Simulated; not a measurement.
A CCSD(T) single point on CH$_{3}$ClOSiZn.

```yaml
crystal:
  periodic: [false, false, false]
  atoms:
    - {symbol: Si, position_ang: [-0.673311, -0.174237, 0.697499]}
    - {symbol: C, position_ang: [0.646863, -0.702982, -0.591289]}
    - {symbol: Cl, position_ang: [2.321774, -0.526780, 0.098735]}
    - {symbol: O, position_ang: [0.492660, -1.139180, -1.674007]}
    - {symbol: Zn, position_ang: [0.227166, 2.714737, -1.594880]}
    - {symbol: H, position_ang: [-0.216026, 1.060217, 1.369512]}
    - {symbol: H, position_ang: [-1.956143, 0.014979, -0.016848]}
    - {symbol: H, position_ang: [-0.750785, -1.304151, 1.655578]}
basis:
  gaussian: {orbitals: def2-SVP}
correlation: {method: ccsd_t, frozen_orbitals: {C: 1, Cl: 5, H: 0, O: 1, Si: 5, Zn: 9}}
```

```sh
$ dft run in.yaml --threads 4 --pin off --events-out ev --progress --plain --max-ram 10444MiB
```

The program prints (abridged):

```
Functional definition: HF
1048 factors; integrals over basis functions are off by at most 1.2e-3 eV
mean field evaluation 1: about -71838.2533 eV, gradient 3.6e1 eV
mean field evaluation 2: about -71838.3117 eV, gradient 3.6e1 eV
mean field evaluation 4: about -71841.3803 eV, gradient 3.2e0 eV
mean field evaluation 8: about -71841.4556 eV, gradient 2.1e-1 eV
mean field -71841.45602793 eV, -2640.1248131384 hartree, gradient 2.8e-6 eV, S^2 0.000000; 0 other end points of the search recorded, 0 dependent functions left out
21 core orbitals not correlated: weight in the atoms' cores, before any rotation towards them, 1.000 or more for the frozen orbitals, at most 0.000 for the correlated occupied ones
reference -71841.45602793 eV, -2640.1248131384 hartree; 18, 18 occupied and 71, 71 virtual orbitals, 1048 factors
second order -22.80016868 eV of doubles, -0.00000000 eV of singles
cycle   1  -22.54782992 eV  change    2.5e-1 eV  update   1.4e-1
cycle   2  -23.30035374 eV  change   -7.5e-1 eV  update   4.8e-2
cycle   3  -23.48226268 eV  change   -1.8e-1 eV  update   2.3e-2
cycle   4  -23.45920503 eV  change    2.3e-2 eV  update   4.8e-3
cycle   5  -23.45834493 eV  change    8.6e-4 eV  update   2.5e-3
cycle   6  -23.46021616 eV  change   -1.9e-3 eV  update   8.2e-4
cycle   7  -23.45979218 eV  change    4.2e-4 eV  update   3.4e-4
cycle   8  -23.45971457 eV  change    7.8e-5 eV  update   1.5e-4
cycle   9  -23.45973622 eV  change   -2.2e-5 eV  update   6.0e-5
cycle  10  -23.45973847 eV  change   -2.3e-6 eV  update   2.6e-5
perturbative correction -0.74338112 eV, -0.0273187524 hartree
Total energy: -71865.65914752 eV, -2641.0142613781 hartree
```

Hardware: 4 threads of an Intel Xeon 6975P-C on a shared host. Wall time 3 s, peak host memory 0.49 GiB.

The correlation energy is -24.203 eV, 3.1 % of it from (T); the T1 diagnostic reads 0.0143.
